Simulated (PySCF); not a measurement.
Positional isomers: butadiene amino+boryl. All species are isolated molecules in the gas phase. One relaxed conformer stands for each flexible species; it need not be the lowest. Strings in code marks are SMILES. All members: neutral, multiplicity 1. Level: B3LYP-D3(BJ)/def2-TZVP // PBE0-D4/def2-TZVP (PySCF). B3LYP has the VWN-RPA correlation part, as in Gaussian. Delta-SCF ions had no search for a lower state.  The removal energy is E(N − 1 electrons) − E(N electrons) at the parent's geometry; ε(HOMO) is measured against the vacuum level.

```tsv
species	−ε(HOMO) (eV)	vertical ionisation energy (Delta-SCF) (eV)
`B/C(C=C)=C\N`	5.58	7.61
`B/C(N)=C\C=C`	5.59	7.61
`B/C(N)=C/C=C`	5.74	7.77
`B/C=C\C=C/N`	5.77	7.78
`B/C=C/C=C/N`	5.79	7.76
`B/C=C/C=C\N`	5.84	7.83
`B/C=C/C(=C)N`	6.27	8.34
`B/C=C(/N)C=C`	6.35	withheld
```

Fit vertical ionisation energy (Delta-SCF) = a + b·x to the 7 complete rows by least squares, with x = −ε(HOMO) in eV. Give a, b and the rms residual, and predict the withheld value.

Means of the 7 rows: x̄ = 5.7971, ȳ = 7.8143 eV. Σ(x − x̄)² = 0.31954 and Σ(x − x̄)(y − ȳ) = 0.33979, so b = 1.063 and a = ȳ − b·x̄ = 1.652 eV. The rms residual is 0.026 eV. At x = 6.35 the line gives 8.40 eV, outside the range of the fitted rows. The run for `B/C=C(/N)C=C` gave 8.40 eV, so the line is off by 0.00 eV, within twice the rms residual.

Codes: PySCF.
